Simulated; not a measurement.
The numbers below are computed, except where a source is named.
Species: Bk35+. Configuration: [Kr] 4d10 4f14 5s2 (the NIST ground configuration).

Code: a radial shooting solver on a logarithmic mesh with Libxc functionals. Model: scalar-relativistic Kohn-Sham, exchange-only LDA, spin-polarised, spherical densities, point nucleus.

Energy parts (hartree):
part                   energy
total             -31469.6181
kinetic            38117.1556
electron-nucleus  -78047.0184
Hartree             8912.3993
exchange            -452.1546

Orbitals (lengths in bohr, moments of r in powers of bohr; <r^-3> diverges for s and p1/2; r(90%) holds 90 % of the orbital's charge):
| orbital | occ. | eigenvalue (hartree) | <r^4> | r(90%) | <r^2> | <r^-3> |
|---|---|---|---|---|---|---|
| 1s | 2 | -4902.727 | 1.463e-07 | 0.0234 | 0.0002240 | - |
| 2s | 2 | -968.9327 | 0.00001948 | 0.0827 | 0.003323 | - |
| 2p | 6 | -795.8213 | 0.00001884 | 0.0819 | 0.003067 | 59780 |
| 3s | 2 | -278.2539 | 0.0006822 | 0.200 | 0.02126 | - |
| 3p | 6 | -230.7918 | 0.0008492 | 0.212 | 0.02331 | 14870 |
| 3d | 10 | -193.3454 | 0.0006572 | 0.200 | 0.01946 | 1571 |
| 4s | 2 | -101.1516 | 0.01293 | 0.415 | 0.09544 | - |
| 4p | 6 | -85.48368 | 0.01809 | 0.453 | 0.1121 | 4137 |
| 4d | 10 | -71.09577 | 0.02138 | 0.474 | 0.1193 | 408.1 |
| 4f | 14 | -56.42820 | 0.02014 | 0.470 | 0.1099 | 95.58 |
| 5s | 2 | -49.40992 | 0.1551 | 0.768 | 0.3390 | - |
| 5p | 0 | -43.52208 | 0.2168 | 0.835 | 0.4000 | 1404 |
| 6s | 0 | -29.59725 | 1.072 | 1.24 | 0.9016 | - |

The highest occupied level is 5s at -1344.5 eV. For comparison, the ionisation energy in NIST's Atomic Spectra Database is 1360 eV (theoretical). In exact Kohn-Sham theory the highest level is minus the ionisation energy, but local and semilocal functionals leave it too shallow, through self-interaction and a potential that decays too fast; potentials with the right tail come closer.

Beside tabulated values, note that scalar-relativistic runs lack spin-orbit coupling.

The calculation behind this needed 0.24 s of wall time on one thread (processor not recorded).
